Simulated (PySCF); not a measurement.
**Deuteron quadrupole couplings in `CCNN(C)C(C)C`**

C6H16N2.
Cartesian coordinates in Å at the GFN2-xTB level; atoms count from 1:
```xyz
24
C6H16N2 angstrom
C      2.3629    0.0538    1.1118
C      2.1799    0.5532   -0.3149
N      0.7912    0.9064   -0.5434
N     -0.0792   -0.2102   -0.4854
C     -0.1679   -0.9003   -1.7589
C     -1.3816    0.2166    0.0308
C     -1.1826    0.8968    1.3828
C     -2.3152   -0.9809    0.1955
H      1.7334   -0.8164    1.2717
H      2.0729    0.8273    1.8167
H      3.4009   -0.2176    1.2868
H      2.5487   -0.2154   -1.0156
H      2.7674    1.4614   -0.4744
H      0.6865    1.4136   -1.4270
H      0.8394   -1.0756   -2.1363
H     -0.6450   -1.8676   -1.6250
H     -0.7295   -0.3225   -2.5126
H     -1.8475    0.9408   -0.6672
H     -0.4955    1.7304    1.2825
H     -0.7676    0.1851    2.0908
H     -2.1345    1.2616    1.7600
H     -1.8017   -1.7754    0.7308
H     -2.6584   -1.3632   -0.7618
H     -3.1887   -0.6822    0.7699
```

Level: PBE0/pcSseg-1 (PySCF, non-relativistic); Q(2H) = 0.00286 b; rigid geometry, the same for H and D, with no vibrational averaging.

**Question.** Rank these positions by the coupling χzz of a deuteron there, largest first.
A. H13 (methylene hydrogen)
B. H20 (methyl hydrogen)
C. H18 (methine hydrogen)
D. H14 (N–H hydrogen)
E. H16 (methyl hydrogen)
F. H17 (methyl hydrogen)

**Answer.** D (247 kHz), B (214 kHz), E (209 kHz), A (201 kHz), F (190 kHz), C (182 kHz).

**Question.** Give the electric field gradient Vzz (the principal value of largest size), its asymmetry and the 2H coupling at each hydrogen.

**Answer.** 
```csv
atom,bonded to,bond length (Å),Vzz (au),η,χzz (kHz)
H9,C1,1.086,0.3155,0.02,212
H10,C1,1.086,0.3188,0.02,214
H11,C1,1.087,0.3188,0.02,214
H12,C2,1.104,0.2816,0.06,189
H13,C2,1.093,0.2988,0.05,201
H14,N3,1.024,0.3678,0.21,247
H15,C5,1.090,0.3066,0.05,206
H16,C5,1.087,0.3117,0.04,209
H17,C5,1.103,0.2833,0.05,190
H18,C6,1.109,0.2716,0.05,182
H19,C7,1.085,0.3158,0.03,212
H20,C7,1.086,0.3186,0.02,214
H21,C7,1.087,0.3185,0.03,214
H22,C8,1.087,0.3161,0.01,212
H23,C8,1.086,0.3176,0.02,213
H24,C8,1.087,0.3160,0.03,212
```

**Question.** Average by the element that carries the hydrogen.

**Answer.** on C: 206 kHz over 15 positions, mean bond length 1.091 Å; on N: 247 kHz over 1 position, mean bond length 1.024 Å.

**Question.** How does χzz go with the bond length over the 15 C–H bonds?

**Answer.** A straight-line fit has a slope of -13.6 kHz for each 0.01 Å, with a correlation coefficient of -0.99, over lengths from 1.085 to 1.109 Å. The longer bonds have the smaller couplings here.

The structure is a single GFN2-xTB conformer in the gas phase; no vibrational or solvent corrections. GFN2-xTB bond lengths can be off by several hundredths of an ångström, more for odd bonds, and the gradients follow them. With a basis this small, the couplings can be 20 % off.

Run time: the PBE0/pcSseg-1 NMR shielding run behind this (24 atoms in its input) needed 55 s on one thread of Arm Neoverse V1, with a peak memory of 0.92 GiB. The host was shared, so the time is rough.
